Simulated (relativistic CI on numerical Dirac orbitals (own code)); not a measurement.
## Mc⁸⁶⁺: q coefficients and field-shift factors

These numbers are calculated, not measured: Dirac-Coulomb-Breit CI, orbitals from a KLI potential per configuration, derivatives by finite differences, unscaled Slater integrals, QED left out (own radial code, finite nucleus).

CI space (outside the closed core [Ar]): 3d¹⁰4s, 3d¹⁰4p, 3d¹⁰4d, 3d¹⁰4f, 3d¹⁰5s, 3d¹⁰5p, 3d⁹4s², 3d¹⁰5d. Levels of other configurations are missing.

With x = (α/α₀)² − 1 an excitation energy changes as ω = ω₀ + qx; K = 2q/ω₀ is the relative enhancement. Terms are leading LS components, so labels can repeat. The field-shift factor is F = δν/δ⟨r²⟩ for the transition from the lowest level.

Lowest level 3d¹⁰4s ²S1/2.

| Level | ω₀ (cm⁻¹) | q (cm⁻¹) | F (GHz/fm²) |
| --- | --- | --- | --- |
| 3d¹⁰4p ²P°1/2 | 1780571 | 77390 | -122000 |
| 3d¹⁰4p ²P°3/2 | 11063720 | 1.702e+07 | -163000 |
| 3d¹⁰4d ²D3/2 | 13481396 | 1.729e+07 | -162000 |
| 3d¹⁰4d ²D5/2 | 15095970 | 1.906e+07 | -162000 |
| 3d¹⁰4f ²F°5/2 | 17506691 | 1.898e+07 | -161000 |
| 3d¹⁰4f ²F°7/2 | 18029666 | 1.948e+07 | -161000 |
| 3d¹⁰5s ²S1/2 | 28703493 | 1.025e+07 | -85300 |
| 3d¹⁰5p ²P°1/2 | 29573162 | 1.025e+07 | -142000 |
| 3d⁹4s² ²D5/2 | 32796980 | -2.033e+07 | 170000 |
| 3d¹⁰5p ²P°3/2 | 34001384 | 1.813e+07 | -161000 |
| 3d¹⁰5d ²D3/2 | 35178265 | 1.826e+07 | -161000 |
| 3d¹⁰5d ²D5/2 | 35979387 | 1.913e+07 | -161000 |
| 3d⁹4s² ²D3/2 | 37105645 | -1.584e+07 | 171000 |

At this charge energies of transitions that change n are usually good to better than 1 %, and those within a shell (Δn = 0) to a few per cent.

(1) Which transition from the lowest level has the largest |K|?

Answers

(1) 3d¹⁰4p ²P°3/2 at 11063720 cm⁻¹, K = 3.08.
